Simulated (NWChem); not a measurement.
System: CH$_{5}$BCl$_{2}$O; SMILES of its parts CO.ClBCl

Input file for NWChem:

```
start job
memory heap 200 mb stack 900 mb global 1100 mb
geometry units angstroms noautosym nocenter noautoz
  B      0.033668    -0.176412    -0.479907
  H     -0.205081     0.026404    -1.649683
  Cl     1.725166     0.255327     0.008742
  Cl    -0.597214    -1.782569     0.125676
  C     -1.040820     2.196980    -0.119731
  O     -0.914028     0.852326     0.349990
  H     -1.513488     2.220753    -1.112043
  H     -0.018980     2.588722    -0.180576
  H     -1.620424     2.772935     0.612558
  H     -1.761416     0.400742     0.493490
end
basis spherical
  B library 6-31g*
  H library 6-31g*
  Cl library 6-31g*
  C library 6-31g*
  O library 6-31g*
end
dft
  xc hfexch
  iterations 150
  mulliken
end
task dft energy
esp
  recalculate
  probe 0.07
  range 0.3
  factor 1.0
  spacing 0.02
end
task esp
```

Structure relaxed at the PBE0/def2-SVP level.

Atomic charges in e: unrestrained fits to the electrostatic potential beside Mulliken populations; buried atoms are poorly determined by the fit.

Atoms are numbered as in the input.

**Question.** What results follow from this input? (Hartree-Fock/6-31G* (spherical d).) Quantities: ESP B1; Mulliken B1; ESP Cl3; Mulliken Cl3; ESP Cl4; Mulliken Cl4; ESP C5; Mulliken C5; ESP O6; Mulliken O6; relative RMS misfit of the potential (%).

**Answer.** 
```yaml
ESP B1: 0.57
Mulliken B1: 0.40
ESP Cl3: -0.34
Mulliken Cl3: -0.27
ESP Cl4: -0.37
Mulliken Cl4: -0.31
ESP C5: 0.18
Mulliken C5: -0.21
ESP O6: -0.41
Mulliken O6: -0.75
relative RMS misfit of the potential (%): 17
```
